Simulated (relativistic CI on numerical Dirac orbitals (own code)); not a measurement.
**Inner-shell lines of Hg59+**

Calculated at this level of theory: Dirac-Coulomb-Breit CI, orbitals from a KLI potential per configuration, QED by a radiative potential, unscaled Slater integrals (own radial code, finite nucleus).

Configurations in the expansion (outside the closed core 1s2 2s2 3s2 3p6): 2p6.3d3, 2p5.3d4, 2p5.3d3.4s. Levels of other configurations are missing.

The table holds the strongest lines. The upper levels have an inner-shell vacancy. Auger decay, open to those above the ionisation limit, is not computed, and radiative decays to configurations outside the model are missing too. Absolute energies can be off by a few tenths of a per cent, so close lines can change order. LS names give the leading component, which can be well under half, for lower levels too. Brackets number the levels in order of energy.

```
 E (eV)                   Upper                 Lower   A (s⁻¹)  gA (s⁻¹)
10361.7   2p5.3d4 4F°_9/2 [131]   2p6.3d3 2G_9/2 [17]  2.11e+15  2.11e+16
10367.9    2p5.3d4 2F°_5/2 [34]    2p6.3d3 4F_3/2 [1]  3.05e+15  1.83e+16
10368.8  2p5.3d4 2H°_11/2 [111]  2p6.3d3 2H_11/2 [12]  2.80e+15  3.36e+16
10372.3   2p5.3d4 2H°_9/2 [108]    2p6.3d3 4F_9/2 [9]  2.72e+15  2.72e+16
10372.6    2p5.3d4 2G°_7/2 [73]    2p6.3d3 2G_7/2 [5]  2.86e+15  2.29e+16
10373.7    2p5.3d4 2D°_5/2 [82]    2p6.3d3 2D_5/2 [7]  3.33e+15  2.00e+16
10373.8    2p5.3d4 2D°_3/2 [35]    2p6.3d3 4F_3/2 [1]  3.36e+15  1.34e+16
10375.1    2p5.3d4 2H°_9/2 [76]    2p6.3d3 2H_9/2 [4]  3.21e+15  3.21e+16
10377.0   2p5.3d4 4P°_5/2 [117]   2p6.3d3 4P_5/2 [13]  2.28e+15  1.37e+16
10380.7   2p5.3d4 2G°_7/2 [112]    2p6.3d3 4F_9/2 [9]  1.82e+15  1.46e+16
10382.2   2p5.3d4 2D°_5/2 [124]   2p6.3d3 2F_7/2 [14]  2.55e+15  1.53e+16
10385.4   2p5.3d4 2G°_9/2 [122]  2p6.3d3 2H_11/2 [12]  3.30e+15  3.30e+16
10387.7   2p5.3d4 2F°_7/2 [133]   2p6.3d3 2G_9/2 [17]  3.46e+15  2.77e+16
12198.1  2p5.3d4 2H°_11/2 [160]  2p6.3d3 2H_11/2 [12]  2.27e+15  2.72e+16
12199.8   2p5.3d4 4F°_9/2 [181]   2p6.3d3 2G_9/2 [17]  1.67e+15  1.67e+16
12203.5   2p5.3d4 2G°_7/2 [158]    2p6.3d3 4F_9/2 [9]  1.83e+15  1.46e+16
12203.7  2p5.3d4 2H°_11/2 [182]   2p6.3d3 2G_9/2 [17]  2.01e+15  2.41e+16
12205.7   2p5.3d4 2F°_7/2 [192]   2p6.3d3 2D_5/2 [19]  1.87e+15  1.50e+16
12207.0   2p5.3d4 2F°_7/2 [144]    2p6.3d3 2H_9/2 [4]  2.29e+15  1.83e+16
12215.2   2p5.3d4 2G°_9/2 [166]  2p6.3d3 2H_11/2 [12]  1.41e+15  1.41e+16
```

The run behind this needed 0.51 s of wall time on one thread (processor not recorded).
